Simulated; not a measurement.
Computed with an electronic-structure code on PBE0-D4/def2-TZVP structures; ΔE is electronic, products minus reactants. CBS: MP2 limit from def2 TZ/QZ plus the TZ coupled-cluster correction, frozen cores. Functionals use def2-TZVPP. B3LYP here is the variant with VWN-RPA as its local correlation; programs differ in this. Each species was taken in one conformer, which may not be the lowest. Close contacts that the SMILES don't draw, and that count in the energies: O···B 1.66 Å in `BC(O)O`; B···O 1.72 Å in `BOC(B)O`.

Consider the ligand exchange at a B–C bond: `BC[SiH2]CC` + `BC(O)O` → `BOC(B)O` + `CC[SiH2]C`.

(1) Is it downhill or uphill in electronic energy at CCSD(T)/CBS, and by how much? (Best estimate.)

(2) What do these levels give: ωB97M-V, B2PLYP, B3LYP, CCSD(T)/def2-TZVPP, HF/def2-QZVPP, MP2/CBS(def2)? (Best estimate.)

Largest T1 diagnostic among the species: 0.014.

Results:

(1) The program gave: Downhill: ΔE = -99.2 kJ/mol.

(2) The program gave: ωB97M-V -98.0, B2PLYP -105.6, B3LYP -107.1, CCSD(T)/def2-TZVPP -99.6, HF/def2-QZVPP -122.2, MP2/CBS(def2) -98.2 kJ/mol.

In def2-TZVPP, CCSD(T) changes the Hartree–Fock value by +21.8 kJ/mol (the triples alone add +2.5 kJ/mol) and MP2 changes it by +22.8 kJ/mol.

Wall times of runs on species here (9 to 16 atoms): PBE0-D4/def2-TZVPP single point (4 runs), 1.9 to 4.9 s each; PBE0-D4/def2-TZVP vibrational analysis (3 runs), 98 s to 1.9 min each. They ran on 2 to 4 threads of Arm Neoverse V1 or Intel Xeon Platinum 8488C. The hosts were shared, and the program was a development build.
